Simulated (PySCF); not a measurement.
Intended: C$_{2}$H$_{2}$, triplet, at a GFN2-xTB geometry (a higher spin typed on purpose: for a closed-shell molecule this is an excited state), TPSS/cc-pVDZ (PySCF).

Input for PySCF:
```python
from pyscf import gto, scf, dft

mol = gto.M(
    atom='''
C    -0.592790   -0.274676   -0.193828
C     0.592790    0.274676    0.193828
H    -1.432115    0.330966   -0.511362
H     1.432115   -0.330966    0.511362
''',
    basis='cc-pvdz',
    charge=0,
    spin=2,
    verbose=3,
)

mf = dft.UKS(mol)
mf.xc = ',tpss'
mf.kernel()
```

The log (banner, timings and long lists left out):

```
SCF not converged.
SCF energy = -66.4092260036404 after 50 cycles  <S^2> = 2.0002561  2S+1 = 3.0001707
```

Problem. Diagnose this run.

Solution. A comma was put ahead of the name, which keeps the correlation part alone. The run doesn't converge: `SCF not converged.`. Mend: 'tpss'.
```diff
 mf = dft.UKS(mol)
-mf.xc = ',tpss'
+mf.xc = 'tpss'
 mf.kernel()
```
The mended run converges to -77.19719 Eh.
